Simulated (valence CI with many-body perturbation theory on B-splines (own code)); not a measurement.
Energy levels of Rg80+

Computed by configuration interaction combined with many-body perturbation theory (CI+MBPT): three valence electrons over a frozen Dirac-Fock core [Ar] 3d10, a basis of 11 s, 11 p, 10 d, 8 f, 5 g, 2 h functions for each j, with the one-electron correlation potential Σ1, the two-electron term Σ2, the three-electron term Σ3, Breit, model QED; selected CI, second order for the rest, scaled by the run's own slope (own B-spline code, finite nucleus).

No measured spectrum was set against this ion. As an estimate, large intervals hold to a few tenths of a per cent, small ones and those within an open d or f shell to about a per cent. The list stops below the first excitations out of the core. The start configuration was taken from a lighter ion of the sequence.

Levels 136 to 154 of 154, with energies above the lowest level, (4s^2 4p1/2) J=1/2. "Leading %" is the weight of the configuration and term that name the level; weights of strongly mixed levels are sums over their largest components and can fall short. In the jj column 3d3/2^4 stands for four electrons in 3d with j = 3/2.

| No. | Configuration | Term | J | E (eV) | Leading % | g | Leading jj |
| --- | --- | --- | --- | --- | --- | --- | --- |
| 136 | 4s 4d 4f | 2P° | 3/2 | 3107.2 | 35 | 1.270 | 4s 4d3/2 4f5/2 (96 %) |
| 137 | 4s 4d 4f | 4D° | 1/2 | 3109.1 | 47 | 0.492 | 4s 4d3/2 4f5/2 (95 %) |
| 138 | 4s 4p 5s | 4P° | 1/2 | 3114.7 | 83 | 2.322 | 4s 4p1/2 5s (99 %) |
| 139 | 4s 4p 5s | 4P° | 3/2 | 3127.8 | 57 | 1.545 | 4s 4p1/2 5s (100 %) |
| 140 | 4s 4d 4f | 4F° | 7/2 | 3135.0 | 34 | 1.124 | 4s 4d3/2 4f7/2 (97 %) |
| 141 | 4s 4d 4f | 4G° | 9/2 | 3135.5 | 32 | 1.140 | 4s 4d3/2 4f7/2 (97 %) |
| 142 | 4s 4p 5s | 2P° | 1/2 | 3137.9 | 94 | 0.755 | 4s 4p1/2 5s (100 %) |
| 143 | 4s 4d 4f | 4P° | 5/2 | 3141.2 | 34 | 1.310 | 4s 4d3/2 4f7/2 (99 %) |
| 144 | 4s 4d 4f | 4H° | 11/2 | 3146.4 | 50 | 1.121 | 4s 4d3/2 4f7/2 (94 %) |
| 145 | 4s 4d 4f | 2G° | 7/2 | 3147.6 | 32 | 1.089 | 4s 4d3/2 4f7/2 (94 %) |
| 146 | 4s 4d 4f | 2H° | 9/2 | 3150.3 | 58 | 0.964 | 4s 4d3/2 4f7/2 (94 %) |
| 147 | 4s 4d 4f | 2F° | 5/2 | 3154.9 | 34 | 1.134 | 4s 4d3/2 4f7/2 (94 %) |
| 148 | 4s 4d 4f | 2P° | 3/2 | 3160.0 | 38 | 1.143 | 4s 4d3/2 4f7/2 (88 %) |
| 149 | 4p 4d2 | 4D° | 7/2 | 3162.4 | 38 | 1.231 | 4p1/2 4d5/2^2 (95 %) |
| 150 | 4p 4d2 | 2G° | 9/2 | 3164.1 | 37 | 1.117 | 4p1/2 4d5/2^2 (94 %) |
| 151 | 4p 4d2 | 2P° | 3/2 | 3167.8 | 30 | 1.281 | 4p1/2 4d5/2^2 (91 %) |
| 152 | 4p 4d2 | 2F° | 5/2 | 3168.6 | 38 | 1.077 | 4p1/2 4d5/2^2 (96 %) |
| 153 | 4p3 | 2P° | 3/2 | 3173.8 | 50 | 1.311 | 4p3/2^3 (99 %) |
| 154 | 4p 4d2 | 2P° | 1/2 | 3183.5 | 69 | 0.645 | 4p1/2 4d5/2^2 (97 %) |

Time and hardware: the calculation behind this needed 70 s of wall time on one thread of Intel Xeon 6975P-C (Granite Rapids). The host was shared with other jobs.
